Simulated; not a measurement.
All-electron atom: I4+ in [Kr] 4d10 5s1.75 5p1 6p0.25 (fractional occupations, a model configuration). All-electron calculation, Dirac Kohn-Sham, BLYP, spin-unpolarised, spherical densities, point nucleus; open shells are shared between the two j in proportion to 2j + 1. Program: a radial shooting solver on a logarithmic mesh with Libxc functionals.

Radial electron density D(r) = 4 pi r^2 rho(r):

r (bohr),D(r) (e/bohr)
0.001729,5.008
0.002013,6.431
0.002343,8.218
0.002728,10.44
0.003175,13.18
0.003697,16.50
0.004304,20.48
0.00497,24.89
0.005786,30.22
0.006736,36.17
0.007841,42.61
0.009129,49.27
0.01063,55.76
0.01237,61.59
0.01429,66.00
0.01663,68.98
0.01936,69.89
0.02254,68.73
0.02624,66.03
0.03055,62.88
0.03557,60.82
0.04108,61.29
0.04782,65.24
0.05567,72.41
0.06481,80.83
0.07545,87.28
0.08783,88.65
0.1023,83.75
0.1181,75.16
0.1375,66.50
0.16,63.10
0.1863,66.42
0.2169,72.56
0.2525,74.33
0.294,66.70
0.3395,52.10
0.3952,35.80
0.4601,25.89
0.5356,24.39
0.6236,27.10
0.7259,28.06
0.8451,24.58
0.976,18.52
1.136,12.07
1.323,7.391
1.54,4.616
1.793,2.992
2.087,1.870
2.429,1.031
2.806,0.5138
3.266,0.2409
3.803,0.1388
4.427,0.09288
5.153,0.05369
5.999,0.02253
6.984,0.006353
8.066,0.001265
9.39,0.0001409

D(r) has 4 maxima, at r = 0.0192, 0.0844, 0.243, 0.697 bohr, and minima at 0.0373, 0.160, 0.511 bohr, inside which lie 2.02, 11.23, 28.97 electrons.

Cost: the calculation behind this needed 0.23 s (wall time) on one thread (processor not recorded).
